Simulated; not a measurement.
Problem. Predict a relaxed structure of cis-[V(NH3)2(ox)2]- (C₄H₆N₂O₈V⁻), charge -1, triplet, at PBE-D4/def2-SVP.

Solution. 
```xyz
21

V    -0.026    0.103    0.099
N     0.932   -1.868    0.111
H     0.120   -2.449    0.372
H     1.565   -1.825    0.923
H     1.435   -2.291   -0.678
N    -0.429   -0.165   -2.038
H    -1.229    0.460   -2.215
H    -0.603   -1.064   -2.503
H     0.416    0.283   -2.426
O     1.067    0.364    1.680
C     2.184    1.071    1.574
O     2.922    1.378    2.498
C     2.485    1.466    0.077
O     3.515    2.044   -0.248
O     1.513    1.087   -0.724
O    -1.521   -1.060    0.749
C    -2.719   -0.521    0.819
O    -3.753   -1.082    1.161
C    -2.695    0.995    0.384
O    -3.684    1.709    0.427
O    -1.493    1.365   -0.040
```
The metal has 6 neighbours: N 2.19 Å, N 2.19 Å, O 1.94 Å, O 2.00 Å, O 2.00 Å, O 1.94 Å. This is one stationary point.

The highest occupied level of the charge -1 triplet lies above zero (up to 0.09 eV). By energy differences its removal costs 4.35 eV (vertical, to the charge 0 doublet, at PBE-QIDH/def2-TZVP), and other spins of that charge weren't run. The relaxation made no stability test and no search for a lower SCF solution.

Cost: the PBE-D4/def2-SVP relaxation behind this (21 atoms in its input) took 74 s of wall time on one NVIDIA H100 GPU, with 2 threads of AMD EPYC 7R13. The command was `dft run in.yaml --threads 2 --pin off --events-out ev --progress --plain --max-ram 32768MiB --backend cuda --devices 0, --max-vram 18GiB`. The host and GPU were shared, so the time is rough. The program was a development build.
